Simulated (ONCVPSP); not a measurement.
# Pseudopotential generation for neptunium: ONCV, PBE, fully relativistic.

| Property | Result |
| --- | --- |
| Element | neptunium (Np) |
| Generator | ONCVPSP 4.0.1 |
| Type | optimised norm-conserving Vanderbilt (ONCV) |
| Functional | PBE |
| Relativity | fully relativistic |
| Frozen core | [Xe] 4f14 5d10 |
| Valence charge | 15 |
| Reference configuration | 5f4 6s2 6p6 6d1 7s1.5 (charge +0.5) |
| Partial waves | 6s+7s: rc 2.20 bohr, ncon 5, nbas 10, qcut 5.3 1/bohr, 2 projectors; 6p: rc 2.25 bohr, ncon 3, nbas 7, qcut 6.9 1/bohr, 2 projectors, debl 0.3 Ha; 6d: rc 3.55 bohr, ncon 4, nbas 8, qcut 5.3 1/bohr, 2 projectors, debl 1.1 Ha; 5f: rc 1.45 bohr, ncon 4, nbas 8, qcut 12.5 1/bohr, 3 projectors, debl 3.7 Ha |
| Local potential | polynomial inside 1.00 bohr (lpopt 5, dvloc0 6 Ha) |
| Core correction | Teter function, fcfact 5, rcfact 1.45 |

Open shells are filled in proportion to 2j + 1.

In the p channel the program set the typed energies aside and used -0.904, 0.250 Ha (j = l + 1/2; the other j can differ).

Poles of the logarithmic derivatives, all-electron (AE) and pseudo (PS). s: poles at -1.6, 4.1 (AE) and -1.6, 3.9 (PS) Ha. p3/2: poles at -0.2 (AE) and -0.2 (PS) Ha. p1/2: poles at -0.8, 4.6 (AE) and -0.8, -0.8, 4.6 (PS) Ha. d5/2: poles at 0.1, 2.0, 5.0 (AE) and 0.1, 2.0, 4.9 (PS) Ha. d3/2: poles at 0.0, 1.9, 4.8 (AE) and 0.0, 1.5, 1.9, 4.9 (PS) Ha. f7/2: poles at 1.3 (AE) and 1.3 (PS) Ha. f5/2: poles at 1.2 (AE) and 1.2 (PS) Ha. Test radii: s 2.24, p3/2 2.28, p1/2 2.28, d5/2 3.61, d3/2 3.61, f7/2 1.47, f5/2 1.47 bohr.

- Cutoffs needed: 55 Ha and 62 Ha (the cutoffs (Ha) at which the residual kinetic energy of the hardest occupied pseudo-wave falls to 1 and 0.1 mHa per electron)
- Ghost test: ghosts flagged at negative energy: s at -285.3 eV, p3/2 at -91.0 eV, p1/2 at -22.8 eV; GHOST(+) flagged for d5/2 at 32.4 eV, d3/2 at 41.6 eV; a true bound ghost makes a file unfit for plane-wave use
- Largest excitation error: -21 meV (all-electron minus pseudo) for 5f5 6s2 6p6 6d1 7s0, out of 4 test configurations
- rms error of d²Exc/dni dnj: 6.71 mHa without and 2.43 mHa with the model core

The ONCVPSP run behind this took 8.9 s of wall time on one thread (processor not recorded).
